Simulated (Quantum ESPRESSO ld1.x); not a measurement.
All-electron atom: At8+ in [Kr] 4d10 4f14 5s1.75 5p6 5d9.25 (fractional occupations, a model configuration).

Calculated with ld1.x of Quantum ESPRESSO 7.5: Dirac Kohn-Sham, PBEsol, spin-unpolarised, spherical densities, point nucleus; open shells are shared between the two j in proportion to 2j + 1.

Energy parts (eV):
| part | energy |
|---|---|
| total | -623254 |
| kinetic | 736118 |
| electron-nucleus | -1577853 |
| Hartree | 229528 |
| exchange-correlation | -11048 |

Orbitals (lengths in bohr, moments of r in powers of bohr; <r^-3> diverges for s and p1/2; r(max) is where P^2 peaks):
1s1/2: occ. 2; eigenvalue (eV) -95839.5; <r^2> 0.0003250; <r> 0.01528; r(max) 0.009292
2s1/2: occ. 2; eigenvalue (eV) -17449.4; <r^2> 0.004852; <r> 0.06357; r(max) 0.05454
2p1/2: occ. 2; eigenvalue (eV) -16783.1; <r^2> 0.003396; <r> 0.05196; r(max) 0.03965
2p3/2: occ. 4; eigenvalue (eV) -14183.5; <r^2> 0.004572; <r> 0.06126; <r^-3> 26560; r(max) 0.04771
3s1/2: occ. 2; eigenvalue (eV) -4340.34; <r^2> 0.03141; <r> 0.1653; r(max) 0.1536
3p1/2: occ. 2; eigenvalue (eV) -4039.06; <r^2> 0.02844; <r> 0.1560; r(max) 0.1428
3p3/2: occ. 4; eigenvalue (eV) -3453.02; <r^2> 0.03471; <r> 0.1728; <r^-3> 6367; r(max) 0.1590
3d3/2: occ. 4; eigenvalue (eV) -2963.50; <r^2> 0.02633; <r> 0.1498; <r^-3> 1123; r(max) 0.1231
3d5/2: occ. 6; eigenvalue (eV) -2840.27; <r^2> 0.02802; <r> 0.1549; <r^-3> 901.4; r(max) 0.1275
4s1/2: occ. 2; eigenvalue (eV) -1106.07; <r^2> 0.1489; <r> 0.3630; r(max) 0.3439
4p1/2: occ. 2; eigenvalue (eV) -974.008; <r^2> 0.1502; <r> 0.3632; r(max) 0.3409
4p3/2: occ. 4; eigenvalue (eV) -827.449; <r^2> 0.1802; <r> 0.3982; <r^-3> 1602; r(max) 0.3733
4d3/2: occ. 4; eigenvalue (eV) -613.674; <r^2> 0.1845; <r> 0.3998; <r^-3> 259.4; r(max) 0.3631
4d5/2: occ. 6; eigenvalue (eV) -586.331; <r^2> 0.1945; <r> 0.4108; <r^-3> 203.1; r(max) 0.3728
4f5/2: occ. 6; eigenvalue (eV) -307.611; <r^2> 0.2032; <r> 0.4139; <r^-3> 46.70; r(max) 0.3250
4f7/2: occ. 8; eigenvalue (eV) -301.090; <r^2> 0.2088; <r> 0.4197; <r^-3> 44.11; r(max) 0.3294
5s1/2: occ. 1.75; eigenvalue (eV) -293.614; <r^2> 0.6865; <r> 0.7835; r(max) 0.7348
5p1/2: occ. 2; eigenvalue (eV) -245.974; <r^2> 0.7652; <r> 0.8255; r(max) 0.7642
5p3/2: occ. 4; eigenvalue (eV) -215.156; <r^2> 0.9188; <r> 0.9050; <r^-3> 335.5; r(max) 0.8370
5d3/2: occ. 3.7; eigenvalue (eV) -145.913; <r^2> 1.234; <r> 1.044; <r^-3> 42.51; r(max) 0.9335
5d5/2: occ. 5.55; eigenvalue (eV) -141.498; <r^2> 1.299; <r> 1.071; <r^-3> 33.05; r(max) 0.9586

The highest occupied level is 5d5/2 at -141.50 eV. Summed over all electrons, <r^2> = 24.86 bohr^2, which gives a Langevin (diamagnetic) susceptibility term of -19.7 x 10^-6 cm^3/mol. The density falls to 0.001 e/bohr^3 at r = 2.49 bohr.

Run on one thread of a shared host, so times are rough (Intel(R) Xeon(R) Processor @ 2.60GHz): 0.81 s of CPU time, 0.91 s wall, 29 iterations on 2131 mesh points.
